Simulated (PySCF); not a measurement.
dichloro(silyloxy)silane (Cl2H4OSi2), SMILES O([SiH](Cl)Cl)[SiH3]. Heavy atoms are numbered as in [SiH3:1][O:2][SiH:3]([Cl:4])[Cl:5]. Hydrogens are named by the atom that carries them.

Geometry: ωB97X-D3(BJ)/def2-SVP. One conformer was computed; it need not be the lowest.

These are PySCF with r2SCAN/def2-TZVP values and carry that method's errors.

ESP charges are fitted to the potential on shells at 1.4 to 2.0 van der Waals radii. Atomic charges (e), one atom of each kind:

| atom | Löwdin | ESP fit | Mulliken | IAO | meta-Löwdin |
|---|---|---|---|---|---|
| Si1 (SiH3) | 0.20 | 0.31 | 0.36 | 0.88 | 0.75 |
| O2 | -0.02 | -0.16 | -0.43 | -0.88 | -0.82 |
| Si3 (SiH) | -0.50 | 0.06 | 0.64 | 1.17 | 1.06 |
| Cl4 | 0.25 | -0.07 | -0.23 | -0.31 | -0.29 |
| H on Si1 | -0.04 | -0.05 | -0.03 | -0.14 | -0.11 |
| H on Si3 | -0.04 | 0.07 | -0.01 | -0.13 | -0.10 |

Computed Mayer and Wiberg (Löwdin basis) orders of the bonds:
```tsv
bond	Mayer	Wiberg
Si1–O2	1.06	1.50
O2–Si3	1.22	1.64
Si3–Cl4	1.16	1.84
Si3–Cl5	1.18	1.87
```
